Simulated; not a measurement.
Problem. All-electron atom: At in [Hg] 6p5. Method: Dirac Kohn-Sham, PBEsol, spin-unpolarised, spherical densities, finite nucleus; open shells are shared between the two j in proportion to 2j + 1; Fermi nuclear charge, rms radius 5.5391 fm; computed with a radial shooting solver on a logarithmic mesh with Libxc functionals. Some entries of the table are withheld. Estimate them.

| orbital | occ. | eigenvalue (eV) | <r^2> (bohr^2) | <r> (bohr) |
|---|---|---|---|---|
| 1s1/2 | 2 | (1) | 0.0003256 | 0.01530 |
| 2s1/2 | 2 | -17323.75 | (2) | 0.06361 |
| 2p1/2 | 2 | -16670.28 | 0.003396 | (3) |
| 2p3/2 | 4 | -14071.97 | 0.004572 | (4) |
| 3s1/2 | 2 | -4225.872 | 0.03144 | 0.1654 |
| 3p1/2 | 2 | -3927.547 | 0.02845 | 0.1560 |
| 3p3/2 | 4 | -3341.883 | 0.03471 | 0.1729 |
| 3d3/2 | 4 | -2852.279 | 0.02633 | 0.1498 |
| 3d5/2 | 6 | -2729.065 | 0.02802 | 0.1549 |
| 4s1/2 | 2 | -994.5840 | 0.1491 | 0.3633 |
| 4p1/2 | 2 | -863.3169 | 0.1504 | 0.3633 |
| 4p3/2 | 4 | -716.9629 | 0.1804 | 0.3984 |
| 4d3/2 | 4 | -503.2161 | 0.1848 | (5) |
| 4d5/2 | 6 | -475.9175 | 0.1949 | (6) |
| 4f5/2 | 6 | (7) | 0.2045 | 0.4150 |
| 4f7/2 | 8 | (8) | 0.2102 | 0.4209 |
| 5s1/2 | 2 | -185.5342 | 0.6977 | 0.7894 |
| 5p1/2 | 2 | -138.5272 | 0.7840 | 0.8346 |
| 5p3/2 | 4 | -108.6321 | 0.9541 | 0.9206 |
| 5d3/2 | 4 | -41.6921 | 1.397 | 1.103 |
| 5d5/2 | 6 | -37.7711 | 1.495 | 1.140 |
| 6s1/2 | 2 | -19.2701 | 4.322 | 1.957 |
| 6p1/2 | 1.66667 | -8.8985 | 6.439 | 2.371 |
| 6p3/2 | 3.33333 | -5.9120 | 8.707 | 2.749 |

Solution. 
(1) 1s1/2 eigenvalue (eV): -95639.17
(2) 2s1/2 <r^2> (bohr^2): 0.004858
(3) 2p1/2 <r> (bohr): 0.05197
(4) 2p3/2 <r> (bohr): 0.06126
(5) 4d3/2 <r> (bohr): 0.4001
(6) 4d5/2 <r> (bohr): 0.4111
(7) 4f5/2 eigenvalue (eV): -197.2816
(8) 4f7/2 eigenvalue (eV): -190.7865

The calculation behind this took 0.18 s (wall time) on one thread (processor not recorded).
